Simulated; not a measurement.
All-electron atom: At in [Xe] 4f14 5d9 6s2 6p6 (not the ground configuration). All-electron calculation, scalar-relativistic Kohn-Sham, LDA (Slater exchange, Perdew-Wang correlation), spin-polarised, spherical densities, point nucleus; open shells are filled with parallel spins first (spin-orbit coupling, left out, can overturn this in heavy ions). Program: a radial shooting solver on a logarithmic mesh with Libxc functionals.

Normalised radial functions P(r) = r R(r), r in bohr:

r           6s up  6s down
0.001715   0.0629   0.0625
0.002325   0.0748   0.0742
0.003125   0.0863   0.0856
0.004236   0.0962   0.0955
0.00574    0.1014   0.1006
0.00778    0.0972   0.0965
0.01054    0.0783   0.0777
0.01429    0.0394   0.0391
0.01937   -0.0205  -0.0203
0.02625   -0.0915  -0.0908
0.03557   -0.1465  -0.1455
0.04821   -0.1424  -0.1413
0.06534   -0.0449  -0.0445
0.08784    0.1139   0.1131
0.119      0.2184   0.2168
0.1613     0.1125   0.1117
0.2187    -0.1693  -0.1681
0.2963    -0.3046  -0.3023
0.4016    -0.0308  -0.0305
0.5443     0.3875   0.3847
0.7377     0.3797   0.3768
0.9998    -0.1698  -0.1683
1.355     -0.7357  -0.7309
1.822     -0.8462  -0.8449
2.469     -0.5703  -0.5738
3.346     -0.2437  -0.2475
4.535     -0.0639  -0.0657
6.146     -0.0092  -0.0096
8.329     -0.0006  -0.0007

6s up: eigenvalue -21.690 eV, 5 radial nodes at r = 0.0176, 0.0714, 0.184, 0.410, 0.925 bohr, <r> = 1.89 bohr, 90 % of the charge inside 2.73 bohr. 6s down: eigenvalue -21.396 eV, 5 radial nodes at r = 0.0176, 0.0714, 0.184, 0.410, 0.925 bohr, <r> = 1.90 bohr, 90 % of the charge inside 2.74 bohr.

The calculation behind this took 0.32 s of wall time on one thread (processor not recorded).
